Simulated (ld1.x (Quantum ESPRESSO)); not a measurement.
Building the TM potential for W (LDA (PZ), scalar-relativistic).

ld1.x (Quantum ESPRESSO) 7.5 was run on this input:

```
&input
   title='W', zed=74., rel=1, dft='PZ', iswitch=3,
   config='[Xe] 4f14 5d4 6s0.5 6p0',
   nld=3, rlderiv=2.15, eminld=-9.0, emaxld=5.0, deld=0.04
 /
 &inputp
   pseudotype=2, tm=.true., lloc=2,
   nlcc=.false.,
   file_pseudopw='W.UPF', file_wfcaegen='ae.wfc', file_wfcncgen='nc.wfc', file_beta='beta', file_chi='chi'
 /
3
5S  1  0   2.00   0.00  1.15  1.15  0.0
5P  2  1   6.00   0.00  1.25  1.25  0.0
5D  3  2   4.00   0.00  1.95  1.95  0.0
 &test
   configts(1)='5s2 5p6 5d4 6s0.5 6p0'
 /
```

Command:

```bash
ld1.x < W.in > W.out
```

The program printed (shortened: banner, matrices, multipoles, cross overlaps and the repeated all-electron block are left out):

```
[... start of the log left out ...]
     s(5S/5S) =  1.000000  <r> =   1.0664  <r2> =    1.2784  r(max) =   0.9593
     s(5P/5P) =  1.000000  <r> =   1.2481  <r2> =    1.7674  r(max) =   1.0870
     s(4D/4D) =  1.000000  <r> =   0.5116  <r2> =    0.3034  r(max) =   0.4531
     s(4F/4F) =  1.000000  <r> =   0.6077  <r2> =    0.4642  r(max) =   0.4257
     s(5D/5D) =  1.000000  <r> =   1.9198  <r2> =    4.3593  r(max) =   1.4858
     s(6S/6S) =  1.000000  <r> =   2.8508  <r2> =    9.1206  r(max) =   2.5116
     s(6P/6P) =  1.000000  <r> =   3.6285  <r2> =   14.8101  r(max) =   3.1849

     ------------------------ End of All-electron run ------------------------

     --------------------- Generating NC pseudopotential ---------------------

      Generating local pot.: lloc=2, matching radius rcloc =   1.9500

      Wfc   5S  rcut= 1.157  Using Troullier-Martins method

      Wfc   5P  rcut= 1.247  Using Troullier-Martins method

       Warning: n=2, l=0 expected 1 nodes, found 2
       Setting wfc to zero for this iteration
       (This warning will only be printed once per wavefunction)

     ------------------- End of pseudopotential generation -------------------

     Computing logarithmic derivative in   2.14836

       Warning: n=1, l=0 expected 0 nodes, found 1
       Setting wfc to zero for this iteration
       (This warning will only be printed once per wavefunction)

 %%%%%%%%%%%%%%%%%%%%%%%%%%%%%%%%%%%%%%%%%%%%%%%%%%%%%%%%%%%%%%%%%%%%%%%%%%%%%%
     Error in routine run_pseudo (1):
     Errors in PS-KS equation
 %%%%%%%%%%%%%%%%%%%%%%%%%%%%%%%%%%%%%%%%%%%%%%%%%%%%%%%%%%%%%%%%%%%%%%%%%%%%%%

     stopping ...
```

The run stopped because the pseudo-atom solver did not find the valence states with the expected number of nodes, which is the usual sign of a ghost state.

The run took about 0.56 s on one core of a shared server CPU.
